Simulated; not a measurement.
Reactions of `F[CH]([GaH2])B[SiH3]`.

Computed with an electronic-structure code on PBE0-D4/def2-TZVP structures; ΔE is electronic, products minus reactants. CBS: MP2 limit from def2 TZ/QZ plus the TZ coupled-cluster correction, frozen cores. This one scheme is used for every species, atoms too. DFT in def2-TZVPP. No spin–orbit coupling; open shells (•) take unrestricted orbitals. Spin–orbit coupling would lower the free atoms: a little for B, C, F, Si; clearly for Ga. Bonds to Ga are less sure, by a few kJ/mol each and by 10 to 20 or more in all where they break to atoms, as the def2 sets lack core-valence functions. Scalar relativity is left out up to krypton. One conformer a species, not always the lowest.

| reaction | ωB97M-V (kJ/mol) | CCSD(T)/CBS(def2) (kJ/mol) |
| --- | --- | --- |
| `F[CH]([GaH2])B[SiH3]` + SiH₄ → `FC([SiH3])B[SiH3]` + `[GaH3]` | 37 | 48 |
| `F[CH]([GaH2])B[SiH3]` → B• + C• + F• + Ga• + 7 H• + Si• | 3744 | 3737 |
| `F[CH]([GaH2])B[SiH3]` + `BO` → `BOC(F)B[SiH3]` + `[GaH3]` | 109 | 118 |
| `F[CH]([GaH2])B[SiH3]` → `[SiH3][BH][GaH2]` + `[CH]F` | 442 | 441 |

Largest T1 diagnostic: 0.018, for `[CH]F`.

Wall-clock times of runs on species here (3 to 13 atoms): PBE0-D4/def2-TZVPP single point (8 runs), 0.45 to 5.5 s each; PBE0-D4/def2-TZVP relaxation (8 runs), 2 to 98 s each. They ran on 2 to 4 threads of various AMD EPYC, Arm Neoverse and Intel Xeon processors (where recorded). Some hosts were shared with other jobs. The program was a development build.
